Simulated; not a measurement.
Results at the PBE0-D4/def2-TZVP geometry: size of the dipole moment (ωB97M-V/def2-TZVPP) 3.35 D; size of the dipole moment (B3LYP/def2-TZVPP) 3.56 D; ideal-gas entropy at 298 K and 1 bar (rigid rotor, harmonic PBE0-D4/def2-TZVP) 352 J/(mol·K).

Each molecule was computed in one conformer, which needn't be the lowest.

(1) Which molecule gave them?
A. `[CH3][SnH][C]#N`•
B. `F[SiH][GeH3]`•
C. `[NH2][GaH]`•
D. `C[NH][SnH][F]`•

Results:

(1) D. The others give `F[SiH][GeH3]`•: 1.17, 1.18, 328; `[CH3][SnH][C]#N`•: 4.83, 4.82, 349; `[NH2][GaH]`•: 0.92, 0.97, 273.

B3LYP here is the variant with VWN-RPA as its local correlation; programs differ in this.

Wall times of runs on species here: PBE0-D4/def2-TZVP vibrational analysis (4 runs), 22 to 76 s each. They ran on 2 to 4 threads of various AMD EPYC and Intel Xeon processors. Shared hosts; development build.
